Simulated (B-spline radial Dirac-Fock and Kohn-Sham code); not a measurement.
**Compton profile of Fm²²⁺**

System: Fm²²⁺, [Xe] 4f14 5d10.

Input file task.json (cfg lists n, l and occupation; rrms is the nuclear radius in fm):

```json
{"items": [{
  "Z": 100,
  "q": 22,
  "cfg": [[1, 0, 2], [2, 0, 2], [2, 1, 6], [3, 0, 2], [3, 1, 6], [3, 2, 10], [4, 0, 2], [4, 1, 6], [4, 2, 10], [4, 3, 14], [5, 0, 2], [5, 1, 6], [5, 2, 10]],
  "A": 257,
  "rrms": 5.8852,
  "do": ["scatter"],
  "s": [0.0, 0.05, 0.1, 0.15, 0.2, 0.25, 0.3, 0.35, 0.4, 0.45, 0.5, 0.6, 0.7, 0.8, 0.9, 1.0, 1.1, 1.2, 1.4, 1.6, 1.8, 2.0, 2.5, 3.0, 3.5, 4.0, 5.0, 6.0],
  "pz": [0, 0.1, 0.2, 0.3, 0.4, 0.5, 0.6, 0.8, 1.0, 1.2, 1.4, 1.6, 1.8, 2.0, 2.5, 3.0, 4.0, 5.0, 7.0, 10.0, 15.0, 20.0, 30.0, 40.0, 60.0, 100.0],
  "hv_scatter": [1000, 2000, 5000, 10000, 20000, 50000, 500000, 1000000]
}]}
```

Launch: `python xray_run.py task.json out`

Model: the impulse approximation on Dirac-Fock densities. Program: a radial atomic solver. pz is in atomic units of momentum; subshell profiles are per electron, for a selection of subshells; open shells are spread over both j values by their weights.

| pz | J total | J 2s1/2 | J 2p3/2 | J 4s1/2 | J 5d5/2 |
| --- | --- | --- | --- | --- | --- |
| 1.8 | 4.277 | 0.0233 | 0.0138 | 0.0835 | 0.108 |
| 2 | 4.189 | 0.0232 | 0.0138 | 0.0801 | 0.106 |
| 2.5 | 3.919 | 0.0231 | 0.0138 | 0.0710 | 0.0990 |
| 3 | 3.597 | 0.0229 | 0.0138 | 0.0613 | 0.0868 |
| 4 | 2.927 | 0.0226 | 0.0138 | 0.0428 | 0.0540 |
| 5 | 2.401 | 0.0221 | 0.0138 | 0.0280 | 0.0260 |
| 7 | 1.808 | 0.0209 | 0.0138 | 0.0132 | 0.00720 |
| 10 | 1.205 | 0.0186 | 0.0136 | 0.0108 | 0.00582 |
| 15 | 0.6069 | 0.0141 | 0.0129 | 0.00571 | 0.00112 |
| 20 | 0.3525 | 0.00967 | 0.0116 | 0.00156 | 0.000514 |
| 30 | 0.1462 | 0.00363 | 0.00791 | 0.00100 | 0.000323 |
| 40 | 0.07171 | 0.00123 | 0.00462 | 0.000424 | 0.000104 |
| 60 | 0.02395 | 0.000545 | 0.00131 | 4.21e-05 | 9.35e-06 |
| 100 | 0.005962 | 0.000387 | 0.000121 | 2.72e-05 | < 1e-6 |

Question: What is the peak value J(0), and which subshell contributes most to it?

Answer: J(0) = 4.615. The 5d5/2 subshell gives the largest part, 14 %.

Mean momentum ⟨p⟩ by subshell (a.u.): 1s1/2 132, 2s1/2 46.8, 2p1/2 60.3, 2p3/2 45.6, 3s1/2 22.8, 3p1/2 27.1, 3p3/2 22.7, 3d3/2 27.3, 3d5/2 26.1, 4s1/2 12.3, 4p1/2 13.9, 4p3/2 12.1, 4d3/2 13.7, 4d5/2 13.2, 4f5/2 14.6, 4f7/2 14.4, 5s1/2 6.58, 5p1/2 7.15, 5p3/2 6.43, 5d3/2 6.85, 5d5/2 6.65.

Values without a named source are computed, but for edge energies of neutral atoms, which are taken from tables.
